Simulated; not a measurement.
Consider the ligand exchange at the Si–S bond: `N[SiH2]S[SiH2]F` + `CN[SiH2]F` → `CN([SiH2]F)[SiH2]F` + `N[SiH2]S`.

Gas-phase electronic energies from the program, PBE0-D4/def2-TZVP geometries. CCSD(T)/CBS adds triple-zeta CCSD(T) − MP2 to the extrapolated MP2 energy (def2 sets, frozen cores). Functionals use def2-TZVPP. Each species was taken in one conformer, which may not be the lowest.

`N[SiH2]S[SiH2]F`:

Z-matrix (Å, degrees):
```
Si
S 1 2.166
N 1 1.706 2 117.0
H 1 1.480 2 103.0 3 -119.3
H 1 1.481 2 107.8 3 120.8
Si 2 2.107 1 97.8 3 -78.9
H 3 1.008 1 120.5 2 -65.8
H 3 1.008 1 119.8 2 79.2
F 6 1.598 2 111.7 1 -84.8
H 6 1.484 2 110.8 1 33.6
H 6 1.479 2 108.4 1 156.9
```

`CN[SiH2]F`:

Z-matrix (Å, degrees):
```
C
N 1 1.449
H 1 1.096 2 112.9
H 1 1.094 2 111.2 3 122.0
H 1 1.092 2 109.4 3 -119.7
Si 2 1.693 1 125.5 3 98.3
H 2 1.007 1 113.9 3 -65.7
F 6 1.606 2 114.8 1 -76.1
H 6 1.481 2 108.5 1 41.1
H 6 1.480 2 108.0 1 165.7
```

`CN([SiH2]F)[SiH2]F`:

Cartesian coordinates in Å:
```
C 0.369 -1.454 -0.205
N 0.087 -0.026 -0.005
Si -0.177 0.931 -1.402
F -1.565 0.575 -2.114
Si -0.101 0.527 1.605
F -1.455 -0.011 2.266
H 0.975 -1.843 0.618
H 0.932 -1.608 -1.129
H -0.549 -2.045 -0.262
H -0.223 2.353 -1.004
H 0.871 0.624 -2.403
H 0.992 -0.027 2.436
H -0.156 2.003 1.598
```

`N[SiH2]S`:

Z-matrix (Å, degrees):
```
Si
S 1 2.151
N 1 1.706 2 111.5
H 1 1.484 2 111.6 3 -117.8
H 1 1.485 2 105.8 3 122.4
H 2 1.343 1 94.3 3 -148.1
H 3 1.006 1 122.1 2 53.2
H 3 1.006 1 120.4 2 -98.6
```

```
  level  ΔE (kcal/mol)
PBE0-D4            2.8
ωB97X-V            1.0
```

(1) What does CCSD(T)/CBS give? (An estimate is asked.)

Largest T1 diagnostic among the species: 0.012.

Results:

(1) Computed: +0.6 kcal/mol. The listed levels differ from it by 2.2, 0.4 kcal/mol.

CCSD(T)/CBS has its own doubt, a few kJ/mol and more with outer-core shells, so smaller differences from it don't rank the levels.

Wall-clock times of runs on species here (8 to 13 atoms): PBE0-D4/def2-TZVPP single point (4 runs), 2.8 to 11 s each on 2 to 4 threads, plus one NVIDIA H100 GPU for one of the runs; PBE0-D4/def2-TZVP vibrational analysis (2 runs), 75 s to 3.2 min each on 2 threads. They ran on AMD EPYC 7R13 or Arm Neoverse V1. The hosts and some GPUs were shared, so the times are rough. The program was a development build.
